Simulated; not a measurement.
Species: Cn. Configuration: [Rn] 5f14 6d10 7s2 (a chosen configuration; the ground configuration is not known).

Method: non-relativistic Kohn-Sham, PBE, spin-polarised, spherical densities, point nucleus; relativity is left out, which matters for an element this heavy; computed with a radial shooting solver on a logarithmic mesh with Libxc functionals.

Energy parts (Ry):
total: -81886.1136
kinetic: 81872.7077
electron-nucleus: -194098.8980
Hartree: 31541.2592
exchange-correlation: -1201.1826

Orbitals (lengths in bohr, moments of r in powers of bohr; <r^-3> diverges for s and p1/2; r(90%) holds 90 % of the orbital's charge):
orbital  occ.  eigenvalue (Ry)      <r>  r(90%)  <r^-3>      <r^2>
1s          2        -11108.39  0.01348  0.0239       -  0.0002428
2s          2        -2005.458  0.05603  0.0857       -   0.003674
2p          6        -1952.794  0.04714  0.0759   51970   0.002684
3s          2        -540.1382   0.1374   0.200       -    0.02150
3p          6        -513.2325   0.1297   0.192   12260    0.01943
3d         10        -462.9220   0.1116   0.171    2278    0.01444
4s          2        -152.1377   0.2836   0.402       -    0.09032
4p          6        -138.8655   0.2804   0.401    3479    0.08893
4d         10        -113.9025   0.2714   0.397   608.9    0.08434
4f         14        -78.70783   0.2498   0.378   173.0    0.07167
5s          2        -36.99291   0.5540   0.776       -     0.3423
5p          6        -31.17675   0.5669   0.800   979.7     0.3598
5d         10        -20.59683   0.5975   0.858   153.7     0.4034
5f         14         -7.04721   0.6798    1.02   33.11     0.5346
6s          2         -5.77918    1.164    1.64       -      1.508
6p          6         -3.86372    1.264    1.80   188.0      1.789
6d         10         -0.90589    1.664    2.51   18.25      3.209
7s          2         -0.35669    3.397    5.07       -      13.20

The highest occupied level is 7s at -4.853 eV. The electron density at the nucleus is 1.021e+06 e/bohr^3. Summed over all electrons, <r^2> = 89.50 bohr^2, which gives a Langevin (diamagnetic) susceptibility term of -70.9 x 10^-6 cm^3/mol.

Cost: the run behind this took 0.3 s on one thread (processor not recorded).
